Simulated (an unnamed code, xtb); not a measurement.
Relative energy of two isomers of C4H10Si2

We compare I, `C#C[Si@@H](C)C[SiH3]`, a singlet, with II, `C#C[Si](C)(C)[SiH3]`, a singlet. Both are isolated molecules in the gas phase, relaxed with PBE0-D3(BJ)/def2-SVP, each in the lowest conformer that the search found.

Question: Estimate which is lower in electronic energy at CCSD(T)/def2-SVP + ΔMP2/def2-TZVPP, and by roughly how much.

Answer: Not settled: CCSD(T)/def2-SVP + ΔMP2/def2-TZVPP gives E(II) − E(I) = +1.27 kcal/mol, but this leans on the basis-set step: CCSD(T) alone gives +0.64 kcal/mol.

Level by level:

```
                             level              geometry  E(II) − E(I) (kcal/mol)  departure from the last row (kcal/mol)  job, with rough time for the two
                          GFN2-xTB              GFN2-xTB                     +5.80                                   +4.53                      optimisation
                         HF/STO-3G              GFN2-xTB                     −4.05                                   −5.32              single point, 0.66 s
                r2SCAN-D4/def2-SVP              GFN2-xTB                     +0.57                                   −0.70               single point, 4.9 s
              PBE0-D3(BJ)/def2-SVP  PBE0-D3(BJ)/def2-SVP                     −1.36                                   −2.62                optimisation, 80 s
                       HF/def2-SVP  PBE0-D3(BJ)/def2-SVP                     +2.15                                   +0.88           part of the CCSD(T) run
                      MP2/def2-SVP  PBE0-D3(BJ)/def2-SVP                     +1.63                                   +0.36           part of the CCSD(T) run
                  CCSD(T)/def2-SVP  PBE0-D3(BJ)/def2-SVP                     +0.64                                   −0.62                      single point
CCSD(T)/def2-SVP + ΔMP2/def2-TZVPP  PBE0-D3(BJ)/def2-SVP                     +1.27                                                        single point, 63 s
```

As drawn, II has 1 Si–Si, 1 C–H in place of 1 C–Si, 1 Si–H.

HF/STO-3G, PBE0-D3(BJ)/def2-SVP put the two in the other order. The largest departure from CCSD(T)/def2-SVP + ΔMP2/def2-TZVPP is that of HF/STO-3G, 5.32 kcal/mol. The last row adds to CCSD(T) the change of the MP2 difference between the two basis sets, here +0.62 kcal/mol.

With thermal terms from frequencies at re-optimised GFN2-xTB minima (ideal gas, soft modes damped towards free rotors, one conformer each, 298.15 K, 1 atm): the zero-point term adds +1.17 kcal/mol; ΔH is +3.01 and ΔG +1.60 kcal/mol.

The correlated steps freeze 14 core orbitals. Mirror images aren't counted in ΔG. Run with the unnamed code, xtb 6.7.1; the last row on 2 threads of Intel(R) Xeon(R) 6975P-C (Granite Rapids) on a shared host.
